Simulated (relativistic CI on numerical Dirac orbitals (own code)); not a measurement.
# One change at a time: Sg74+

Base calculation: Dirac-Coulomb-Breit CI, orbitals from a KLI potential per configuration, model QED (radiative potential, 1s self-energy scaled to tabulated hydrogen-like ionisation energies), unscaled Slater integrals.

CI space (outside the closed core [Ar] 3d10): 4s2.4p2, 4s2.4p.4d, 4s.4p3, 4s2.4d2, 4s2.4p.4f, 4p4, 4s.4p2.4d, 4s2.4f2, 4s.4p2.4f, 4p2.4d2, 4s2.4d.4f, 4s.4p.4d2, 4p3.4d, 4p2.4f2, 4s.4p.4d.4f, 4p3.4f, 4s.4p.4f2, 4s2.4d.5s, 4s2.4p.5s, 4p2.4d.4f, 4s2.4f.5s, 4s2.4p.5p, 4s.4p.4d.5s, 4p3.5s, 4s2.4p.5d, 4s.4p2.5s, 4s.4p.4f.5s, 4s2.4p.5f, 4s2.4p.5g, 4p2.4d.5s, 4s.4p2.5p, 4s2.5s2, 4p2.4f.5s, 4s.4p2.5d, 4s2.4p.6s, 4s.4p2.5f. Levels of other configurations are missing.

Variants: (1) only the first 3 configurations. Shifts of the energy above 4s2.4p2 3P_0, in eV, for the lowest level and the first level of each name with at least 55 % of one term (blank where a level changes its place among those of its configuration and J or its character, or is not in the variant):

```
          Level     Base   Δ(1)
   4s2.4p2 3P_0     0.00   0.00
   4s2.4p2 3P_1   682.81  +0.14
   4s2.4p2 1D_2   689.51  +0.59
4s2.4p.4d 3F°_2   953.86  -0.51
   4s2.4p2 3P_2  1376.89  +3.29
 4s2.4p.4f 3G_3  1387.73       
   4s2.4p2 1S_0  1393.44  +2.84
   4s.4p3 3D°_3  1563.63  +0.89
   4s.4p3 3P°_0  1573.22  +0.42
4s2.4p.4d 3P°_0  1668.67  +1.57
4s2.4p.4d 3F°_4  1776.45  +0.72
       4p4 3P_2  1780.13       
4s2.4p.4d 3D°_3  1805.51  +2.08
4s2.4p.4d 1P°_1  1811.48  +2.16
```

At this charge energies of transitions that change n are usually good to better than 1 %, and those within a shell (Δn = 0) to a few per cent.

Ionisation energy from the two ground configurations alone: base 6461.22 eV. The NIST ASD value (theoretical) is 6460 eV.

LS names give the leading component of a level, which can be under half, so a name can repeat, a term be missing and a line seem to break the LS rules.

Of two timed runs behind this, the shorter needed 0.1 s of wall time and the longer 2.5 s, on one thread (processor not recorded).
